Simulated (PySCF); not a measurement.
**A survey of ²⁹Si NMR shifts**

PySCF calculation with coordinates at the GFN2-xTB level and GIAO PBE0/pcSseg-1 shieldings; one averaged value for each set of equivalent atoms, in vacuum, a single conformation, non-relativistic.

Shieldings were converted by a linear fit to measured shifts: ²⁹Si: δ = 279.94 − 0.822σ (rms 8.9 ppm, 72 shifts, 25.8 ppm with the 6 outliers that the fit left out vs TMS, solution or neat liquid). A few per cent of atoms miss by over 2 rms, more outside the fitted compound classes.

Question: Give the ²⁹Si shifts of `F[SiH2]c1cccnc1`, `C=C(F)/C=C\[SiH2]C#N`.

Answer: 
```tsv
compound	environment	δ (ppm)
F[SiH2]c1cccnc1	silicon bonded to C, F, 2 H	-11.8
C=C(F)/C=C\[SiH2]C#N	silicon bonded to 2 C, 2 H	-74.6
```

Question: Match the shifts 23.6, -8.2, -35.3, -48.2, -72.1 ppm to `C=CCC1=CC=C[SiH2]1`, `C=C(/C=C/C#N)[SiH2]F`, `CC#C[Si@@H](C#N)CF`, `N#C[C@H]1C/C(=C/F)[SiH2]1`, `N#CC1=CC[Si@H](F)C1`.

Answer: 23.6: N#CC1=CC[Si@H](F)C1 (silicon bonded to 2 C, F, H, in a 5-membered ring); -8.2: C=C(/C=C/C#N)[SiH2]F (silicon bonded to C, F, 2 H); -35.3: N#C[C@H]1C/C(=C/F)[SiH2]1 (silicon bonded to 2 C, 2 H, in a 4-membered ring); -48.2: C=CCC1=CC=C[SiH2]1 (silicon bonded to 2 C, 2 H, in a 5-membered ring); -72.1: CC#C[Si@@H](C#N)CF (silicon bonded to 3 C, H).

Cost: 7 timed runs behind this (PBE0/pcSseg-1 NMR shielding; inputs of 14 to 18 atoms) needed 36 s to 2.3 min of wall time each (median 39 s), on one thread of Arm Neoverse N1 or Intel Xeon at 2.5 GHz. The hosts were shared with other jobs, which can slow a run.
